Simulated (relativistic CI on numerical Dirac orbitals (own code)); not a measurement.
**One change at a time: Lr II**

Base calculation: Dirac-Coulomb-Breit CI, separate exchange-only KLI orbitals for each configuration, a model potential for QED, valence Slater integrals scaled by 0.85, P86 correlation energy added to each configuration.

CI space (outside the closed core [Rn]): 5f14.7s2, 5f14.7s.6d, 5f14.6d2, 5f14.7s.7p, 5f14.7p2, 5f14.7s.7d, 5f14.6d.7p, 5f14.7s.8s, 5f14.6d.7d, 5f14.7s.8p, 5f14.7d2, 5f14.6d.6f, 5f14.7s.9s, 5f13.7s.6d2, 5f14.6f2, 5f14.7s.6f. Levels of other configurations are missing.

Variants: (1) valence Slater integrals scaled by 0.75; (2) self-excluded LDA correlation estimate; (3) Breit term removed; (4) configuration mixing switched off. Shifts of the energy above 5f14.7s2 1S_0, in cm⁻¹, for the lowest level and the first level of each name with at least 55 % of one term (blank where a level changes its place among those of its configuration and J or its character, or is not in the variant):

| Level | Base | Δ(1) | Δ(2) | Δ(3) | Δ(4) |
| --- | --- | --- | --- | --- | --- |
| 5f14.7s2 1S_0 | 0.0 | 0.0 | 0.0 | 0.0 | 0.0 |
| 5f14.7s.6d 3D_1 | 20170.5 | -392.8 | -290.2 | +17.7 | -3419.6 |
| 5f14.7s.6d 3D_2 | 20997.7 | -402.1 | -288.4 | +49.5 | -3262.1 |
| 5f14.7s.6d 3D_3 | 23183.0 | -366.4 | -285.7 | +179.8 | -3331.6 |
| 5f14.7s.7p 3P°_0 | 25929.3 | +260.8 | +634.5 | -100.8 | -2406.8 |
| 5f14.7s.6d 1D_2 | 27778.4 | -633.5 | -290.5 | +160.7 | +453.7 |
| 5f14.7s.7p 3P°_1 | 28698.4 | +62.6 | +635.2 | -77.5 | -1739.6 |
| 5f14.7s.7p 3P°_2 | 38821.7 | -228.0 | +639.6 | +65.6 | -2848.8 |
| 5f14.6d2 3F_2 | 45034.5 | -217.9 | -560.5 | +105.1 | -3456.6 |
| 5f14.7s.7p 1P°_1 | 45083.8 | -714.3 | +625.2 | +71.7 | +2839.3 |
| 5f14.6d2 3F_3 | 46804.4 | -202.2 | -564.7 | +221.6 | -3371.8 |
| 5f14.6d2 3F_4 | 48842.0 | -250.9 | -560.5 | +322.8 | -3293.5 |
| 5f14.6d2 3P_0 | 49450.8 | -475.1 | -359.8 | +111.1 | -633.4 |
| 5f14.6d.7p 3F°_2 | 49714.3 | +101.9 | +534.6 | -59.3 | -2433.8 |
| 5f14.6d2 3P_2 | 51615.4 | -729.9 | -478.3 | +214.5 |  |
| 5f14.6d2 3P_1 | 51663.9 | -653.2 | -504.2 | +234.3 | -2284.1 |
| 5f14.6d2 1G_4 | 55270.4 | -1082.2 | -560.8 | +301.3 | -3298.0 |
| 5f14.6d.7p 3F°_3 | 56398.6 | -135.1 | +538.9 | +117.2 | -2427.8 |
| 5f14.6d.7p 3D°_1 | 57755.3 | -729.8 | +568.3 | +0.5 | -3526.5 |
| 5f14.6d2 1S_0 | 60080.7 | -942.2 | -4.0 | +303.6 | +3795.4 |
| 5f14.6d.7p 3D°_2 | 61604.1 | -399.0 | +538.4 | +110.7 | -2811.7 |
| 5f14.6d.7p 3D°_3 | 64271.7 | -606.4 | +549.2 | +161.5 | -2598.1 |

For a near-neutral ion this model can misplace configurations by up to about 10,000 cm⁻¹ (more where the count of f electrons changes) and terms by 10 to 25 % of their spread. Rates follow the energies as ν³ (E1, M1) or ν⁵ (E2), so they and the lifetimes can be off by large factors. The fine structure of a lone outer electron comes out too small, for d and f at times inverted, and misplaced configurations move strength between like terms.

Ionisation energy from the two ground configurations alone: base 13.94 eV; self-excluded LDA correlation estimate 14.12 eV; Breit term removed 13.95 eV. The NIST ASD value (theoretical) is 14.54 eV. The gap of more than 2 % comes from missing correlation, or from a tabulated value that is itself an estimate.

LS names give the leading component of a level, which can be under half, so a name can repeat, a term be missing and a line seem to break the LS rules.

Run times: 5 timed runs behind this took 4.1 to 4.6 s of wall time each (median 4.4 s), on one thread (processor not recorded).
